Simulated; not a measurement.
`N[CH](O)[InH2]` + `SS` → `NC(O)SS` + `[InH3]`  (substitution at a C–In bond)

Program: an electronic-structure code. Geometries: PBE0-D4/def2-TZVP. ΔE: electronic, gas phase. CCSD(T)/CBS adds triple-zeta CCSD(T) − MP2 to the extrapolated MP2 energy (def2 sets, frozen cores). This one scheme is used for every species. Functionals use def2-TZVPP. B3LYP here is the variant with VWN-RPA as its local correlation; programs differ in this. HSE06 is defined as in plane-wave codes. Elements past krypton have def2 core potentials. For In outer-core shells are correlated without core-valence functions, which leaves a few kJ/mol of doubt a bond. One conformer a species, not always the lowest.

`N[CH](O)[InH2]`:

Cartesian coordinates in Å:
```
N 0.655 0.981 -0.815
C 0.492 -0.052 0.159
O 0.669 -1.391 -0.318
In -1.552 -0.036 0.927
H 0.046 0.851 -1.613
H 1.609 1.076 -1.149
H 1.204 0.145 0.968
H 1.598 -1.534 -0.531
H -2.821 0.071 -0.245
H -1.900 -0.110 2.617
```

`SS`:

Cartesian coordinates in Å:
```
S -0.998 0.229 0.467
S 0.491 0.413 -0.925
H -1.036 -1.115 0.545
H 1.544 0.474 -0.087
```

`NC(O)SS`:

```xyz
10

N     0.073   -1.128   -0.708
C    -0.023   -0.521    0.574
O    -1.305   -0.007    0.757
S     1.170    0.847    0.939
S     0.920    2.041   -0.687
H     0.075   -0.409   -1.428
H     0.918   -1.676   -0.796
H     0.242   -1.260    1.344
H    -1.896   -0.606    0.286
H    -0.174    2.717   -0.283
```

`[InH3]`:

Cartesian coordinates in Å:
```
In 0.000 0.000 0.000
H -0.202 0.383 1.669
H 1.580 -0.252 -0.642
H -1.378 -0.131 -1.027
```

```csv
level,ΔE (kJ/mol),difference from CCSD(T)/CBS
LDA (SPW92),-34.9,-20.0
PBE-D4,-23.3,-8.4
revPBE-D4,-27.5,-12.6
BLYP-D4,-18.7,-3.8
r2SCAN-D4,-27.0,-12.1
B97M-V,-35.4,-20.5
PBE0-D4,-25.8,-10.9
B3LYP-D4,-20.4,-5.5
r2SCANh-D4,-27.3,-12.4
HSE06-D4,-25.3,-10.4
BHLYP-D4,-22.0,-7.1
CAM-B3LYP-D4,-21.7,-6.8
ωB97M-V,-22.4,-7.5
B2PLYP,-15.9,-1.0
PBE-QIDH,-23.8,-8.9
PBE,-18.5,-3.6
revPBE,-12.3,2.6
BLYP,-8.0,6.9
PBE0,-21.6,-6.7
B3LYP,-12.8,2.1
r2SCANh,-26.0,-11.1
r2SCAN0,-26.4,-11.5
HSE06,-21.5,-6.6
BHLYP,-17.6,-2.7
CAM-B3LYP,-17.6,-2.7
LC-ωPBE,-20.0,-5.1
RPA@PBE/def2-TZVPP,-14.0,0.9
HF/def2-SVP,-22.9,-8.0
MP2/def2-SVP,-29.7,-14.8
CCSD/def2-SVP,-23.6,-8.7
CCSD(T)/def2-SVP,-26.7,-11.8
HF/def2-TZVPP,-19.6,-4.7
MP2/def2-TZVPP,-18.6,-3.7
SCS-MP2/def2-TZVPP,-16.1,-1.2
CCSD/def2-TZVPP,-14.7,0.2
CCSD(T)/def2-TZVPP,-17.5,-2.6
HF/def2-QZVPP,-18.7,-3.8
MP2/def2-QZVPP,-16.8,-1.9
HF/CBS(def2),-18.6,-3.7
CCSD/CBS(def2),-12.1,2.8
CCSD(T)/CBS,-14.9,0
```

**Question.** What do rigid-rotor, harmonic-oscillator terms from PBE0-D4/def2-TZVP frequencies (298.15 K, 1 bar) make of the CCSD(T)/CBS value? (An estimate is asked.)

**Answer.** The program gave: ΔZPE = -1.4 kJ/mol, ΔH = -17.4 kJ/mol, ΔS = -32 J/(mol·K), ΔG = -7.9 kJ/mol.

Largest T1 diagnostic among the species: 0.014.

At CCSD(T), def2-SVP lies −11.8 kJ/mol from the extrapolated value and def2-TZVPP −2.6 kJ/mol. From PBE to PBE0 (25 % exact exchange), in def2-TZVPP and without D4, ΔE moves by −3.2 kJ/mol.

CCSD(T)/CBS has its own doubt, a few kJ/mol and more with outer-core shells, so smaller differences from it don't rank the levels.

Wall-clock times of runs on species here (4 to 10 atoms): revPBE-D4/def2-TZVPP single point (4 runs), 0.55 to 9 s each on 2 to 4 threads; PBE-D4/def2-TZVPP single point (4 runs), 0.65 to 13 s each on 2 to 4 threads; B3LYP-D4/def2-TZVPP single point (4 runs), 0.85 to 13 s each on 2 to 4 threads; r2SCAN-D4/def2-TZVPP single point (4 runs), 1.5 to 15 s each on 2 to 4 threads; MP2/def2-QZVPP single point (2 runs), 20 to 70 s each on 4 threads; PBE0-D4/def2-TZVP vibrational analysis (4 runs), 11 s to 6.7 min each on 2 to 4 threads. They ran on AMD EPYC 7R13 or Arm Neoverse V2 (where recorded). Some hosts were shared, and the program was a development build.
